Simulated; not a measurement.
C3H7F2Ga (`C[CH](C)[Ga]([F])[F]`). Charge 0, multiplicity 1.

```xyz
13

C    -0.098    1.427   -0.396
C    -0.001    0.131    0.401
C    -1.266   -0.714    0.306
Ga    1.592   -0.901   -0.100
F     1.727   -2.644    0.000
F     3.085   -0.204   -0.695
H    -0.940    2.027   -0.035
H    -0.271    1.235   -1.458
H     0.806    2.034   -0.313
H     0.175    0.381    1.454
H    -1.486   -0.995   -0.728
H    -2.126   -0.144    0.675
H    -1.198   -1.633    0.890
```

**Question.** List the harmonic frequencies (cm⁻¹, unscaled) at PBE0-D4/def2-TZVP. (An estimate is asked.)

**Answer.** Computed: 15, 78, 124, 195, 232, 242, 259, 269, 384, 527, 681, 687, 902, 927, 986, 1012, 1125, 1187, 1243, 1323, 1401, 1421, 1477, 1489, 1495, 1500, 3033, 3036, 3036, 3102, 3103, 3128, 3128.

Wall-clock times of runs on this molecule (13 atoms): PBE0-D4/def2-TZVP relaxation, 55 s; PBE0-D4/def2-TZVP vibrational analysis, 5.6 min. They ran on 4 threads of Arm Neoverse V1. The hosts were shared, and the program was a development build.
